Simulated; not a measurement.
OsCO octafluoroporphyrin (C₂₁H₄F₈N₄OOs), relaxed as a singlet with RKS r2SCAN-D4/def2-SVP, starting from the force-field geometry. Force threshold 0.03 eV/Å.

In the def2 sets Os takes a core potential; there is no spin–orbit coupling. Single mean-field runs in def2-SVP are fitted with def2-universal-jkfit. The restricted singlet is unstable towards broken spin symmetry in Hartree–Fock (as tested in another run); at r2SCAN-D4/def2-SVP this wasn't settled.

Start:

Cartesian coordinates in Å:
```
F -1.697 -4.841 -2.104
C -0.955 -3.770 -1.891
C 0.247 -3.451 -2.565
F 0.797 -4.205 -3.550
C 0.753 -2.239 -2.043
C 1.928 -1.594 -2.448
C 2.429 -0.375 -1.936
N 1.841 0.377 -0.909
C 2.642 1.507 -0.698
C 2.412 2.511 0.289
C 1.342 2.594 1.140
N 0.298 1.646 1.242
C -0.583 2.072 2.264
C -1.768 1.431 2.652
C -2.267 0.228 2.164
N -1.670 -0.525 1.107
C -2.512 -1.678 0.891
C -2.268 -2.673 -0.051
C -1.182 -2.743 -0.959
N -0.117 -1.805 -1.027
C -3.563 -1.589 1.787
F -4.576 -2.500 1.895
C -3.451 -0.414 2.567
F -4.282 -0.033 3.513
C -0.087 3.277 2.775
F -0.650 4.044 3.761
C 1.104 3.588 2.094
F 1.865 4.673 2.323
C 3.738 1.425 -1.562
F 4.758 2.316 -1.678
C 3.611 0.284 -2.340
F 4.447 -0.140 -3.304
H 2.496 -2.053 -3.232
H 3.137 3.323 0.325
H -2.326 1.891 3.446
H -2.951 -3.472 -0.103
Os -0.141 0.171 -0.205
C -1.103 1.067 -1.420
O -1.696 1.673 -2.212
```

| step | energy (eV) | largest force component (eV/Å) | SCF passes |
| --- | --- | --- | --- |
| 1 | -53990.1288 | 3.210 | 25 |
| 2 | -53991.2644 | 1.683 | 29 |
| 3 | -53991.2771 | 1.190 | 29 |
| 4 | -53991.5129 | 0.201 | 29 |
| 5 | -53991.5275 | 0.212 | 24 |
| 6 | -53991.5287 | 0.025 | 25 |

Force components are those of the run's own axes.

End:

```xyz
39

F    -1.691   -4.816   -2.013
C    -0.917   -3.750   -1.887
C     0.238   -3.449   -2.552
F     0.865   -4.150   -3.484
C     0.712   -2.187   -2.041
C     1.876   -1.542   -2.451
C     2.368   -0.349   -1.930
N     1.778    0.410   -0.943
C     2.591    1.497   -0.707
C     2.363    2.503    0.228
C     1.284    2.566    1.105
N     0.247    1.662    1.181
C    -0.599    2.076    2.187
C    -1.762    1.432    2.598
C    -2.255    0.238    2.076
N    -1.694   -0.492    1.052
C    -2.477   -1.608    0.854
C    -2.249   -2.615   -0.080
C    -1.170   -2.677   -0.958
N    -0.163   -1.744   -1.073
C    -3.571   -1.580    1.793
F    -4.498   -2.522    1.875
C    -3.435   -0.447    2.543
F    -4.196   -0.014    3.536
C    -0.071    3.286    2.768
F    -0.641    3.932    3.774
C     1.084    3.587    2.104
F     1.916    4.597    2.304
C     3.739    1.416   -1.575
F     4.723    2.301   -1.583
C     3.602    0.283   -2.326
F     4.420   -0.206   -3.244
H     2.466   -2.027   -3.233
H     3.108    3.301    0.295
H    -2.325    1.889    3.415
H    -2.966   -3.440   -0.111
Os   -0.068    0.067   -0.088
C    -1.010    0.988   -1.309
O    -1.623    1.586   -2.101
```

By distances, no bond broke or formed. The bond that changes most is N20–Os37, from 2.14 to 2.06 Å (atoms count from 1).

No frequencies were taken in this run, so the end may be a saddle point.

It took 33 s on 4 threads of AMD EPYC 7R13 on a shared host and a share (37 GiB) of an NVIDIA H100 80GB HBM3.
